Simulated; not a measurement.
Mg V, configuration [He] 2s2 2p4.

Calculated with a radial shooting solver on a logarithmic mesh with Libxc functionals: non-relativistic Kohn-Sham, BP86, spin-unpolarised, spherical densities, point nucleus.

Energy parts (eV):
| part | energy |
|---|---|
| total | -5228.228 |
| kinetic | 5221.902 |
| electron-nucleus | -11852.747 |
| Hartree | 1785.086 |
| exchange-correlation | -382.469 |

Orbitals (lengths in bohr, moments of r in powers of bohr):
orbital,occ.,eigenvalue (eV),<r>,<1/r>
1s,2,-1357.474,0.1307,11.60
2s,2,-160.4897,0.6499,2.246
2p,4,-128.9276,0.6057,2.153

The highest occupied level is 2p at -128.93 eV. For comparison, the ionisation energy in NIST's Atomic Spectra Database is 141.33 eV (semi-empirical). In exact Kohn-Sham theory the highest level is minus the ionisation energy, but local and semilocal functionals leave it too shallow, through self-interaction and a potential that decays too fast; potentials with the right tail come closer. Summed over all electrons, <r^2> = 2.873 bohr^2, which gives a Langevin (diamagnetic) susceptibility term of -2.28 x 10^-6 cm^3/mol.

Beside tabulated values, note that spin-unpolarised runs miss the spin-polarisation part of the exchange energy of open shells.

Time and hardware: the run behind this needed 0.04 s of wall time on one thread of Intel Xeon Platinum 8488C. The host was shared, so the time is rough.
